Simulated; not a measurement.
Reactions of C$_{2}$H$_{8}$AlFSi, SMILES `C[CH2][Al]([F])[SiH3]`.

Calculated with an electronic-structure code (gas phase, PBE0-D4/def2-TZVP geometries, no zero-point term in ΔE). CCSD(T)/CBS adds triple-zeta CCSD(T) − MP2 to the extrapolated MP2 energy (def2 sets, frozen cores). This one scheme is used for every species. Functionals use def2-TZVPP. Elements past krypton have def2 core potentials. For In outer-core shells are correlated without core-valence functions, which leaves a few kJ/mol of doubt a bond. Each species was taken in one conformer, which may not be the lowest.

```tsv
reaction	CCSD(T)/CBS(def2) (kcal/mol)
`C[CH2][Al]([F])[SiH3]` + `[OH][In]([OH])[OH]` → `[OH][Al]([F])[SiH3]` + `C[CH2][In]([OH])[OH]`	-28.0
`C[CH2][Al]([F])[SiH3]` → `C[Si](C)(F)[AlH2]`	?
`C[CH2][Al]([F])[SiH3]` + NH₃ → `[NH2][Al]([F])[SiH3]` + `CC`	?
`C[CH2][Al]([F])[SiH3]` + H₂ → `C[CH2][AlH][SiH3]` + H–F	42.0
`C[CH2][Al]([F])[SiH3]` + CH₄ → `C[CH2][Al]([CH3])[F]` + SiH₄	1.9
`C[CH2][Al]([F])[SiH3]` + HCl → `C[CH2][Al]([SiH3])[Cl]` + H–F	3.8
`C[CH2][Al]([F])[SiH3]` + `C[SiH2][SiH](O)F` → `C[SiH2][Al]([F])[SiH3]` + `CC[SiH](O)F`	-5.3
```

Question: Fill in the missing values. (Estimate.)

Answer: the program gave: `C[CH2][Al]([F])[SiH3]` → `C[Si](C)(F)[AlH2]`: +4.4 kcal/mol; `C[CH2][Al]([F])[SiH3]` + NH₃ → `[NH2][Al]([F])[SiH3]` + `CC`: -26.4 kcal/mol.

Largest T1 diagnostic: 0.017, for `[OH][In]([OH])[OH]`.

Wall times of runs on species here (2 to 13 atoms): PBE0-D4/def2-TZVPP single point (19 runs), 0.05 to 6.5 s each; PBE0-D4/def2-TZVP vibrational analysis (15 runs), 0.15 s to 4.6 min each. They ran on 2 to 4 threads of various AMD EPYC and Arm Neoverse processors (where recorded). Some hosts were shared, so the times are rough. The program was a development build.
